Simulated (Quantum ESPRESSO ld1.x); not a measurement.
Results of a calculation; reference values are marked as such.
All-electron atom: Md+ in [Rn] 5f13 7s1.

Level of theory: Dirac Kohn-Sham, relativistic LDA (MacDonald-Vosko exchange, VWN5 correlation), spin-unpolarised, spherical densities, point nucleus; open shells fill j = l - 1/2 first (ld1.x of Quantum ESPRESSO 7.5).

Energy parts (hartree):
| part | energy |
|---|---|
| total | -35742.97 |
| kinetic | 46468.19 |
| electron-nucleus | -94893.16 |
| Hartree | 13138.64 |
| exchange-correlation | -456.63 |

Orbitals (lengths in bohr, moments of r in powers of bohr; <r^-3> diverges for s and p1/2; r(90%) holds 90 % of the orbital's charge):
1s1/2: occ. 2; eigenvalue (hartree) -5329.3286; r(90%) 0.0222; small-component weight 1.59e-01
2s1/2: occ. 2; eigenvalue (hartree) -1033.3104; r(90%) 0.0779; small-component weight 3.81e-02
2p1/2: occ. 2; eigenvalue (hartree) -998.6199; r(90%) 0.0669; small-component weight 3.82e-02
2p3/2: occ. 4; eigenvalue (hartree) -775.8522; r(90%) 0.0822; <r^-3> 49280; small-component weight 3.09e-02
3s1/2: occ. 2; eigenvalue (hartree) -268.6230; r(90%) 0.189; small-component weight 1.33e-02
3p1/2: occ. 2; eigenvalue (hartree) -253.0380; r(90%) 0.181; small-component weight 1.32e-02
3p3/2: occ. 4; eigenvalue (hartree) -200.3682; r(90%) 0.210; <r^-3> 12750; small-component weight 1.10e-02
3d3/2: occ. 4; eigenvalue (hartree) -176.9949; r(90%) 0.186; <r^-3> 2299; small-component weight 1.10e-02
3d5/2: occ. 6; eigenvalue (hartree) -166.9033; r(90%) 0.194; <r^-3> 1668; small-component weight 1.05e-02
4s1/2: occ. 2; eigenvalue (hartree) -72.0889; r(90%) 0.394; small-component weight 4.99e-03
4p1/2: occ. 2; eigenvalue (hartree) -64.9068; r(90%) 0.395; small-component weight 4.89e-03
4p3/2: occ. 4; eigenvalue (hartree) -50.5216; r(90%) 0.449; <r^-3> 3544; small-component weight 4.05e-03
4d3/2: occ. 4; eigenvalue (hartree) -39.4937; r(90%) 0.450; <r^-3> 612.3; small-component weight 3.84e-03
4d5/2: occ. 6; eigenvalue (hartree) -36.9440; r(90%) 0.465; <r^-3> 430.6; small-component weight 3.65e-03
4f5/2: occ. 6; eigenvalue (hartree) -22.3305; r(90%) 0.456; <r^-3> 112.6; small-component weight 3.31e-03
4f7/2: occ. 8; eigenvalue (hartree) -21.6146; r(90%) 0.463; <r^-3> 104.0; small-component weight 3.23e-03
5s1/2: occ. 2; eigenvalue (hartree) -16.7917; r(90%) 0.786; small-component weight 1.76e-03
5p1/2: occ. 2; eigenvalue (hartree) -13.8155; r(90%) 0.815; small-component weight 1.65e-03
5p3/2: occ. 4; eigenvalue (hartree) -10.0315; r(90%) 0.932; <r^-3> 925.0; small-component weight 1.32e-03
5d3/2: occ. 4; eigenvalue (hartree) -5.7556; r(90%) 1.04; <r^-3> 137.4; small-component weight 1.10e-03
5d5/2: occ. 6; eigenvalue (hartree) -5.1964; r(90%) 1.08; <r^-3> 94.50; small-component weight 1.03e-03
6s1/2: occ. 2; eigenvalue (hartree) -2.5135; r(90%) 1.76; small-component weight 4.19e-04
6p1/2: occ. 2; eigenvalue (hartree) -1.6330; r(90%) 2.00; small-component weight 3.32e-04
6p3/2: occ. 4; eigenvalue (hartree) -1.0664; r(90%) 2.45; <r^-3> 125.5; small-component weight 2.22e-04
5f5/2: occ. 6; eigenvalue (hartree) -0.5037; r(90%) 1.72; <r^-3> 13.16; small-component weight 5.53e-04
5f7/2: occ. 7; eigenvalue (hartree) -0.4247; r(90%) 1.81; <r^-3> 11.62; small-component weight 5.20e-04
7s1/2: occ. 1; eigenvalue (hartree) -0.3664; r(90%) 4.97; small-component weight 4.93e-05

The highest occupied level is 7s1/2 at -9.969 eV. For comparison, the ionisation energy in NIST's Atomic Spectra Database is 12.4 eV (semi-empirical). In exact Kohn-Sham theory the highest level is minus the ionisation energy, but local and semilocal functionals leave it too shallow, through self-interaction and a potential that decays too fast; potentials with the right tail come closer. The density falls to 0.001 e/bohr^3 at r = 4.32 bohr. Summed over all electrons, <r^2> = 66.03 bohr^2, which gives a Langevin (diamagnetic) susceptibility term of -52.3 x 10^-6 cm^3/mol.

Run on one thread of a shared host, so times are rough (Intel(R) Xeon(R) Processor @ 2.60GHz): 0.97 s of CPU time, 1 s wall, 37 iterations on 2153 mesh points.

Beside tabulated values, note that spin-unpolarised runs miss the spin-polarisation part of the exchange energy of open shells.
